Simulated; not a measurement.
Consider the ligand exchange at the Si–O bond: `CB(O)[SiH2]O` + HI → `CB(O)[SiH2]I` + H₂O.

Isolated molecules relaxed with PBE0-D4/def2-TZVP; ΔE leaves out vibrations. CCSD(T)/CBS adds triple-zeta CCSD(T) − MP2 to the extrapolated MP2 energy (def2 sets, frozen cores). This one scheme is used for every species. DFT in def2-TZVPP. def2 core potentials past Kr. For I outer-core shells are correlated without core-valence functions, which leaves a few kJ/mol of doubt a bond. One conformer a species, not always the lowest.

```tsv
level	ΔE (kcal/mol)
PBE0-D4	-2.3
CCSD/def2-TZVPP	1.4
HF/def2-QZVPP	2.5
SCS-MP2/def2-QZVPP	-0.6
```

(1) What does CCSD(T)/CBS give? (Estimate.)

Largest T1 diagnostic among the species: 0.013.

Results:

(1) The calculation gave: -1.4 kcal/mol. The listed levels differ from it by -0.9, 2.8, 3.9, 0.8 kcal/mol.

In def2-TZVPP, CCSD(T) changes the Hartree–Fock value by −1.5 kcal/mol (the triples alone add −0.5 kcal/mol) and MP2 changes it by −3.5 kcal/mol. The D4 term adds −1.6 kcal/mol with B3LYP and −0.9 kcal/mol with PBE0; it sums over pairs of atoms, weighted by their polarisabilities, and B3LYP, whose exchange is more repulsive, gets the larger term.

CCSD(T)/CBS has its own doubt, a few kJ/mol and more with outer-core shells, so smaller differences from it don't rank the levels.

B3LYP here is the variant with VWN-RPA as its local correlation; programs differ in this.

Wall-clock times of runs on species here (2 to 12 atoms): PBE0-D4/def2-TZVPP single point (4 runs), 0.2 to 3 s each; PBE0-D4/def2-TZVP vibrational analysis (3 runs), 0.8 s to 2.8 min each; PBE0-D4/def2-TZVP relaxation (4 runs), 0.8 to 38 s each; CCSD(T)/def2-TZVPP single point (4 runs), 0.3 s to 3.4 min each. They ran on 2 to 4 threads of Arm Neoverse V1 or Intel Xeon Platinum 8559C (where recorded). Some hosts were shared, and the program was a development build.
